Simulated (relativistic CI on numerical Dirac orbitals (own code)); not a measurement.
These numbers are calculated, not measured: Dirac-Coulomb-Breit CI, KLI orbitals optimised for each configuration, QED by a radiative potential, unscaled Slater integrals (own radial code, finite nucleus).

The strongest absorption lines from the ground level of an ion, among the configurations computed and to levels below about 438 eV (vacuum wavelength in nm, gf): 2.8412 (0.11), 2.8724 (0.068), 2.8751 (2.1), 2.8835 (0.15), 2.9028 (0.82), 2.9093 (0.32), 2.9284 (0.057), 2.9349 (0.061).

**Question.** Which ion is it?
A. Fm51+
B. Mc66+
C. Db56+
D. Db58+

**Answer.** C. Db56+ has 49 electrons and the ground level 4s²4p⁶4d¹⁰4f³ ⁴I°9/2; the strongest line goes to 4s²4p⁶4d⁹4f⁴ ⁴I9/2. The pattern of lines fixes the number of electrons, and along that sequence the line energies rise steadily with the charge (about as its square where n changes within one kind of shell, about linearly where n is kept but much faster in heavy ions where fine structure, which grows about as Z⁴, sets the gap, and irregularly where shells cross), which fixes Z. Configurations outside the model, such as inner-shell arrays, can give stronger lines. At this charge energies of transitions that change n are usually good to better than 1 %, and those within a shell (Δn = 0) to a few per cent.

LS names give the leading component of a level, which can be under half, so a name can repeat, a term be missing and a line seem to break the LS rules.

Time and hardware: the run behind this took 1.4 s of wall time on one thread (processor not recorded).
